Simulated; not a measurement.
Correlation energies from several functionals, in hartree. Species: Yb [Xe] 4f14 6s2; Br2+ [Ar] 3d10 4s2 4p3; Zn+ [Ar] 3d10 4s1; Ca+ [Ar] 4s1; Pb4+ [Xe] 4f14 5d10. Calculated with a radial shooting solver on a logarithmic mesh with Libxc functionals: non-relativistic Kohn-Sham, exchange-only B88, spin-polarised, spherical densities, point nucleus. Every spin shell is full or empty, so the densities are truly spherical. Functionals are evaluated on that one density, not self-consistently.

functional,Yb,Br2+,Zn+,Ca+,Pb4+
PW92,-7.1073,-3.0365,-2.6056,-1.5354,-8.3669
VWN5,-7.1369,-3.0511,-2.6182,-1.5426,-8.4011
PZ,-7.1109,-3.0306,-2.6007,-1.5325,-8.3741
Wigner,-3.7641,-1.6898,-1.5230,-0.95774,-4.2569
Chachiyo,-7.0254,-2.9910,-2.5656,-1.5091,-8.2787
PBEsol,-4.6328,-1.8413,-1.5745,-0.87012,-5.5042
LYP,-3.7345,-1.6034,-1.3961,-0.80391,-4.3241
PW91,-4.4324,-1.7496,-1.4928,-0.82066,-5.2859
AM05,-6.6740,-2.8070,-2.4006,-1.3970,-7.8943
revTPSS,-4.1653,-1.6345,-1.3974,-0.76788,-4.9600
SCAN,-4.1954,-1.6140,-1.3904,-0.74267,-4.9281
r2SCAN,-4.2140,-1.6269,-1.3983,-0.74996,-4.9425
B95,-5.1130,-1.9421,-1.6453,-0.88649,-6.1367
Tao-Mo,-4.0257,-1.5363,-1.3102,-0.69316,-4.8183

Time and hardware: 5 timed runs behind this needed 0.12 to 0.26 s of wall time each (median 0.15 s), on one thread (processor not recorded).
